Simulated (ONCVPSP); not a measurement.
Scattering properties, ONCV potential for Lu (Z = 71)

Lu, optimised norm-conserving Vanderbilt (ONCV), made with ONCVPSP 4.0.1 (BLYP, scalar-relativistic). Core [Kr] 4d10 5s2, reference 4f14 5p6 5d1 6s2. Waves: 6s: rc 3.20 bohr, ncon 4, nbas 8, qcut 2.5 1/bohr, 2 projectors, debl 1.9 Ha; 5p: rc 1.35 bohr, ncon 4, nbas 9, qcut 6.9 1/bohr, 3 projectors, debl 3.9 Ha; 5d: rc 3.40 bohr, ncon 3, nbas 8, qcut 3.7 1/bohr, 2 projectors, debl 3.8 Ha; 4f: rc 1.05 bohr, ncon 4, nbas 9, qcut 18.4 1/bohr, 2 projectors, debl 2.2 Ha. Local part: polynomial inside 1.05 bohr (lpopt 5, dvloc0 0 Ha). Core correction: Teter function, fcfact 4.5, rcfact 1.65.

The phase is arctan(r·R′/R) of the radial function R(r), unwrapped; energies in Ha, scanned from -3 to 5 Ha. A pole is an energy at which the radial function vanishes at the test radius. The pseudo phase is shifted by a multiple of π to meet the all-electron one at the reference energy, and phase errors are pseudo minus all-electron; the curves can meet again beyond the range given. Levels narrower than the energy grid can be missing from the lists of poles. n/a: not evaluated, since a narrow level or a reset projector energy made the automatic matching unsafe.

| channel | radius (bohr) | reference energy (Ha) | poles, all-electron | poles, pseudo | unbroken range about the reference energy with phases within 0.05 rad | phase error 1 Ha above the reference energy (rad) |
| --- | --- | --- | --- | --- | --- | --- |
| s | 3.25 | -0.17 | 0.52, 3.46 | 0.51, 3.46 | n/a | n/a |
| p | 1.37 | -1.16 | 2.34 | 2.34 | the whole range | -0.000 |
| d | 3.45 | -0.06 | 0.11, 1.80, 4.65 | 0.22, 4.25 | -0.1 to 0.1 | +2.537 |
| f | 1.07 | -0.34 | 0.71 | 0.71 | the whole range | +0.000 |

Note: ghosts flagged at negative energy: s at -266.2 eV; GHOST(+) flagged for s at 33.0 eV, d at 345.4 eV, p at 420.9 eV. A true bound ghost makes a file unfit for plane-wave use.

Phases in the d channel:

```tsv
E (Ha)	all-electron	pseudo
-2.98	1.435	1.447
-2.76	1.429	1.443
-2.54	1.422	1.438
-2.32	1.414	1.432
-2.10	1.405	1.425
-1.88	1.393	1.417
-1.66	1.379	1.408
-1.44	1.362	1.396
-1.22	1.339	1.380
-1.00	1.306	1.359
-0.78	1.256	1.326
-0.56	1.162	1.263
-0.34	0.900	1.079
-0.12	-0.662	-0.597
0.10	-1.555	-1.484
0.32	-1.829	-1.616
0.54	-2.282	-1.675
0.76	-3.692	-1.716
0.98	-4.343	-1.754
1.20	-4.528	-1.794
1.42	-4.618	-1.843
1.64	-4.677	-1.910
1.86	-4.724	-2.013
2.08	-4.770	-2.195
2.30	-4.825	-2.577
2.52	-4.910	-3.314
2.74	-5.105	-3.959
2.96	-6.036	-4.264
3.18	-7.356	-4.418
3.40	-7.615	-4.508
3.62	-7.709	-4.571
3.84	-7.760	-4.620
4.06	-7.793	-4.666
4.28	-7.819	-4.723
4.50	-7.840	-4.848
4.72	-7.860	-6.623
4.94	-7.879	-7.639
```

The ONCVPSP run behind this took 10 s on one thread (processor not recorded).
